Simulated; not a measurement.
Pd3+, configuration [Kr] 4d7. All-electron calculation, Dirac Kohn-Sham, BLYP, spin-unpolarised, spherical densities, finite nucleus; open shells fill j = l - 1/2 first; Fermi nuclear charge, rms radius 4.5318 fm. Program: a radial shooting solver on a logarithmic mesh with Libxc functionals.

Radial electron density D(r) = 4 pi r^2 rho(r):

r (bohr)  D(r) (e/bohr)
0.001247          1.717
0.001624          2.727
0.002114          4.286
0.002753          6.645
0.003585          10.12
0.004668          15.07
0.006078          21.76
0.007914          30.24
0.01031           39.97
0.01342           49.58
0.01747           56.82
0.02275           59.35
0.02963           56.60
0.03858           51.84
0.05023           51.65
0.06541           60.15
0.08517           71.47
0.1109            72.22
0.1444            59.06
0.188             48.85
0.2448            54.30
0.3214            57.85
0.4185            40.94
0.5449            20.57
0.7096            15.67
0.9239            16.89
1.203             12.47
1.567             5.897
2.04              1.916
2.656            0.4235
3.459           0.05486
4.504          0.003146

D(r) has 4 maxima, at r = 0.0224, 0.0984, 0.299, 0.888 bohr, and minima at 0.0446, 0.194, 0.682 bohr, inside which lie 2.04, 11.17, 29.11 electrons.

The run behind this took 0.1 s of wall time on one thread of Arm Neoverse V2. The host was shared with other jobs.
